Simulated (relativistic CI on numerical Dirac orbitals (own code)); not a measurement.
Calculated levels, Og⁷⁺

These numbers are calculated, not measured: Dirac-Coulomb-Breit CI, orbitals from a KLI potential per configuration, a model potential for QED, unscaled Slater integrals (own radial code, finite nucleus).

Configurations in the expansion (outside the closed core [Rn] 5f14): 6d10 7s, 6d9 7s2, 6d10 7p, 6d10 7d, 6d9 7s 6f, 6d9 7s 7p, 6d10 7f, 6d10 6f, 6d10 7g, 6d10 8s, 6d9 7s 6g. Double excitations out of closed p, d and f shells are left out; levels of such configurations are missing from the list, as are those of other unlisted configurations, and high levels can miss mixing partners.

The lowest level is 6d10 7s 2S_1/2, with 100 % of that term; Hund's rules for 6d10 7s give 2S with J = 1/2, in agreement.

| No. | Configuration | Term | J | E (cm⁻¹) | % | Landé g | Lifetime (s) |
| --- | --- | --- | --- | --- | --- | --- | --- |
| 1 | 6d10 7s | 2S | 1/2 | 0 | 100 | 2.002 |  |
| 2 | 6d9 7s2 | 2D | 5/2 | 91217 | 100 | 1.200 | 1.73e-03 |
| 3 | 6d10 7p | 2P° | 1/2 | 119644 | 98 | 0.664 | 5.23e-10 |
| 4 | 6d9 7s2 | 2D | 3/2 | 146318 | 100 | 0.799 | 3.01e-06 |
| 5 | 6d9 7s 7p | 4P° | 5/2 | 188142 | 42 | 1.370 | 1.04e-08 |
| 6 | 6d9 7s 7p | 4F° | 7/2 | 203966 | 41 | 1.248 | 7.60e-10 |
| 7 | 6d9 7s 7p | 2F° | 5/2 | 208342 | 41 | 1.084 | 9.03e-10 |
| 8 | 6d9 7s 7p | 2P° | 3/2 | 208776 | 29 | 1.181 | 5.72e-10 |
| 9 | 6d9 7s 7p | 4F° | 3/2 | 245473 | 72 | 0.567 | 6.75e-10 |
| 10 | 6d10 7p | 2P° | 3/2 | 254454 | 89 | 1.300 | 9.71e-11 |
| 11 | 6d9 7s 7p | 2F° | 5/2 | 263257 | 44 | 1.001 | 6.63e-10 |
| 12 | 6d9 7s 7p | 4D° | 1/2 | 269338 | 58 | 0.460 | 9.74e-11 |
| 13 | 6d9 7s 7p | 2P° | 3/2 | 269848 | 33 | 1.203 | 7.84e-11 |
| 14 | 6d9 7s 7p | 4F° | 9/2 | 327325 | 100 | 1.333 | 3.04e-05 |
| 15 | 6d9 7s 7p | 2D° | 5/2 | 337655 | 41 | 1.350 | 3.18e-10 |
| 16 | 6d9 7s 7p | 4D° | 7/2 | 338635 | 63 | 1.334 | 1.27e-07 |
| 17 | 6d9 7s 7p | 4P° | 3/2 | 339852 | 38 | 1.341 | 6.98e-11 |
| 18 | 6d9 7s 7p | 2P° | 1/2 | 343628 | 75 | 1.023 | 4.01e-11 |
| 19 | 6d10 6f | 2F° | 7/2 | 349286 | 46 | 1.170 |  |
| 20 | 6d10 6f | 2F° | 5/2 | 355678 | 96 | 0.863 |  |
| 21 | 6d9 7s 7p | 2P° | 3/2 | 357037 | 67 | 1.185 | 1.65e-11 |
| 22 | 6d9 7s 7p | 2D° | 5/2 | 363826 | 65 | 1.149 | 2.07e-11 |
| 23 | 6d10 6f | 2F° | 7/2 | 365270 | 48 | 1.159 |  |
| 24 | 6d9 7s 7p | 4P° | 1/2 | 382432 | 69 | 1.973 | 3.12e-10 |
| 25 | 6d9 7s 7p | 4D° | 3/2 | 390675 | 45 | 1.262 | 2.05e-10 |
| 26 | 6d9 7s 7p | 4D° | 5/2 | 394471 | 31 | 1.159 | 2.90e-10 |
| 27 | 6d9 7s 7p | 2F° | 7/2 | 395752 | 67 | 1.183 | 3.65e-10 |
| 28 | 6d10 7d | 2D | 3/2 | 399020 | 100 | 0.799 | 2.89e-11 |
| 29 | 6d10 8s | 2S | 1/2 | 410118 | 100 | 2.002 | 4.60e-11 |
| 30 | 6d9 7s 7p | 2P° | 1/2 | 411740 | 77 | 0.585 | 2.09e-11 |
| 31 | 6d10 7d | 2D | 5/2 | 412174 | 100 | 1.200 | 6.55e-11 |
| 32 | 6d9 7s 7p | 2F° | 5/2 | 415528 | 62 | 0.991 | 2.22e-11 |
| 33 | 6d9 7s 6f | 4P° | 1/2 | 419045 | 91 | 2.505 |  |
| 34 | 6d9 7s 7p | 2D° | 3/2 | 419697 | 69 | 0.921 | 1.95e-11 |
| 35 | 6d9 7s 6f | 4P° | 3/2 | 423577 | 76 | 1.592 |  |
| 36 | 6d9 7s 6f | 4P° | 5/2 | 430782 | 51 | 1.460 |  |
| 37 | 6d9 7s 6f | 4H° | 13/2 | 431176 | 100 | 1.231 |  |
| 38 | 6d9 7s 6f | 4H° | 11/2 | 433955 | 73 | 1.132 |  |
| 39 | 6d9 7s 6f | 4F° | 7/2 | 438299 | 52 | 1.279 |  |
| 40 | 6d9 7s 6f | 4H° | 9/2 | 438360 | 44 | 1.032 |  |
| 41 | 6d9 7s 6f | 2P° | 1/2 | 440535 | 65 | 0.450 |  |
| 42 | 6d9 7s 6f | 4F° | 5/2 | 440860 | 44 | 1.143 |  |
| 43 | 6d9 7s 6f | 4F° | 9/2 | 441888 | 62 | 1.218 |  |
| 44 | 6d9 7s 6f | 4F° | 3/2 | 442433 | 44 | 0.712 |  |
| 45 | 6d9 7s 6f | 4G° | 11/2 | 446104 | 68 | 1.215 |  |
| 46 | 6d9 7s 6f | 2P° | 3/2 | 446722 | 48 | 1.128 |  |
| 47 | 6d9 7s 6f | 4G° | 7/2 | 447178 | 30 | 0.966 |  |
| 48 | 6d9 7s 6f | 2G° | 9/2 | 449142 | 39 | 1.092 |  |
| 49 | 6d9 7s 6f | 2H° | 11/2 | 451104 | 82 | 1.117 |  |
| 50 | 6d9 7s 6f | 2F° | 7/2 | 453534 | 29 | 1.122 |  |
| 51 | 6d9 7s 6f | 2F° | 5/2 | 454137 | 43 | 0.896 |  |
| 52 | 6d9 7s 6f | 2D° | 5/2 | 458962 | 49 | 1.058 |  |
| 53 | 6d9 7s 6f | 2G° | 9/2 | 461827 | 70 | 1.079 |  |
| 54 | 6d9 7s 6f | 2F° | 7/2 | 461873 | 73 | 1.077 |  |
| 55 | 6d9 7s 6f | 4D° | 1/2 | 466091 | 60 | 0.347 |  |
| 56 | 6d9 7s 6f | 4D° | 3/2 | 470875 | 41 | 1.075 |  |
| 57 | 6d9 7s 6f | 4H° | 7/2 | 488640 | 71 | 0.745 |  |
| 58 | 6d9 7s 6f | 4P° | 5/2 | 489482 | 35 | 1.375 |  |
| 59 | 6d9 7s 6f | 4H° | 9/2 | 494042 | 46 | 0.989 |  |
| 60 | 6d9 7s 6f | 2D° | 3/2 | 496472 | 46 | 0.740 |  |
| 61 | 6d9 7s 6f | 4F° | 5/2 | 497801 | 38 | 0.958 |  |
| 62 | 6d9 7s 6f | 2H° | 11/2 | 500207 | 65 | 1.123 |  |
| 63 | 6d9 7s 6f | 4F° | 7/2 | 500796 | 31 | 1.119 |  |
| 64 | 6d9 7s 6f | 2D° | 3/2 | 503031 | 43 | 0.997 |  |
| 65 | 6d9 7s 6f | 2H° | 9/2 | 504995 | 48 | 1.039 |  |
| 66 | 6d9 7s 6f | 2F° | 5/2 | 506094 | 49 | 0.796 |  |
| 67 | 6d9 7s 6f | 2F° | 7/2 | 509231 | 58 | 1.124 |  |
| 68 | 6d9 7s 6f | 2G° | 9/2 | 510661 | 48 | 1.063 |  |
| 69 | 6d9 7s 6f | 2F° | 5/2 | 515456 | 58 | 0.996 |  |
| 70 | 6d9 7s 6f | 2G° | 7/2 | 518940 | 77 | 0.945 |  |

Energies count from the lowest computed level; ° marks odd parity; lifetimes are radiative, by E1, M1, E2, M2, E3 decay to levels of this space only; some are left blank where a channel outside the calculation adds to the decay or the decay crosses a small, uncertain gap.

The mean weight of the leading LS term, summed over parents, in these 70 levels is 61 %, and that of the leading jj configuration (from the same eigenvectors) 84 %, so jj coupling describes them better and the LS labels are nominal.

At this charge configurations can still be misplaced by up to about 7 % of their energy. Levels and lines within the n = 5 or 6 shells can be off by up to 10 % or somewhat more, and those that change n by about 2 %, since core polarisation is missing.

LS names give the leading component of a level, which can be under half, so a name can repeat, a term be missing and a line seem to break the LS rules.

Run time: the calculation behind this took 2.5 s of wall time on one thread of Arm Neoverse N1. The host was shared with other jobs, which can slow a run.
